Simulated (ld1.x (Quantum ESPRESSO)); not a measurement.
# gallium (Ga): excitation energies, all-electron against ultrasoft

ld1.x (Quantum ESPRESSO) 7.5 input, shortened:

```
&input
   title='Ga', zed=31., rel=1, dft='PBE', iswitch=3,
   config='[Ar] 3d10 4s2 4p1 4d-2'
 /
 &inputp
   pseudotype=3, tm=.true., lloc=-1, rcloc=1.75,
   nlcc=.true., new_core_ps=.true., rcore=0.90,
   which_augfun='PSQ', rmatch_augfun_nc=.true.
 /
6
4S  1  0   2.00   0.00  1.50  1.95  0.0
4S  1  0   0.00  -0.20  1.50  1.95  0.0
4P  2  1   1.00   0.00  2.35  3.00  0.0
4P  2  1   0.00   1.20  2.35  3.00  0.0
4D  3  2  -2.00  -0.10  2.15  2.95  0.0
4D  3  2  -2.00   2.20  2.15  2.95  0.0
 &test
   configts(1)='4s2 4p1'
 /
```

Energies are relative to the spin-unpolarised reference configuration 4s2 4p1; without spin polarisation the order of configurations can differ from experiment. Not all tests gave a result: test run stopped at test 4 of 7 (negative rho).

Its overlap operator is not positive definite in a basis up to 400 Ry (lowest eigenvalue p -0.85), so the file is unfit for use: the generalised eigenproblem breaks down once the basis is large enough, and its test numbers describe a broken file.

```json
{"valence configuration": "4s2 4p0", "charge": "+1", "ΔE all-electron (eV)": "5.688", "error AE − PS (meV)": "-13"}
{"valence configuration": "4s1 4p0", "charge": "+2", "ΔE all-electron (eV)": "26.816", "error AE − PS (meV)": "-191"}
{"valence configuration": "4s2 4p0.5", "charge": "+0.5", "ΔE all-electron (eV)": "2.030", "error AE − PS (meV)": "-2.1"}
```

Levels in the configuration 4s2 4p0:

```tsv
level	all-electron (eV)	pseudo (eV)
4s	-16.331	-16.385
```

The ghost test of this file was not conclusive.

Run time: the calculation behind this took 0.92 s on one thread (processor not recorded).
